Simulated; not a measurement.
Reactions of C$_{2}$H$_{8}$B$_{2}$O (`CCBBO`).

Gas-phase electronic energies from the program, PBE0-D4/def2-TZVP geometries. CCSD(T)/CBS is the MP2 limit (def2-TZVPP, def2-QZVPP) plus CCSD(T) − MP2 in def2-TZVPP, frozen cores. This one scheme is used for every species. Functionals use def2-TZVPP. Elements past krypton have def2 core potentials. For Ge, Se, Sn outer-core shells are correlated without core-valence functions, which leaves a few kJ/mol of doubt a bond. Scalar relativity is left out up to krypton. One conformer a species, not always the lowest.

```tsv
reaction	PBE-D4 (eV)	r2SCAN-D4 (eV)	CCSD(T)/CBS(def2) (eV)
`CCBBO` + `C[O][SnH]([SH])[Cl]` → `C[O][SnH]([Cl])[S]C` + `CBBO`	0.04	0.06	0.06
`CCBBO` + `BC(=C)S` → `CCBS` + `BC(=C)BO`	-1.78	-1.86	-1.89
`CCBBO` + `N=C[SeH]` → `CC[Se]C=N` + `BBO`	0.30	0.29	0.24
`CCBBO` + `F[SiH2]N[SiH3]` → `BBCC` + `O[SiH](F)N[SiH3]`	0.15	0.02	0.05
`CCBBO` + `B[SiH2]B` → `B[SiH2]BO` + `BBCC`	-0.27	-0.26	-0.19
`CCBBO` + `CC(C)(C)C` → `CBBO` + `CCC(C)(C)C`	-0.02	-0.03	-0.04
`CCBBO` + `SC[NH][GeH3]` → `OBNCS` + `CC[BH][GeH3]`	-1.42	-1.44	-1.41
`CCBBO` + `CCC(C)CC` → `BBO` + `CCCC(CC)CC`	0.47	0.45	0.36
`CCBBO` + `F[CH]([SiH3])[GeH3]` → `OBC(F)[SiH3]` + `CC[BH][GeH3]`	-0.57	-0.60	-0.58
`CCBBO` + `O=CO` → `CCBC(=O)O` + `BO`	-0.39	-0.42	-0.43
```

Largest T1 diagnostic: 0.016, for `O=CO`.

Wall-clock times of runs on species here: PBE0-D4/def2-TZVP vibrational analysis (13 runs), 13 s to 4.3 min each. They ran on 2 to 4 threads of various AMD EPYC, Arm Neoverse and Intel Xeon processors (where recorded), plus one NVIDIA H100 GPU for one of the runs. Some shared hosts and GPUs; development build.
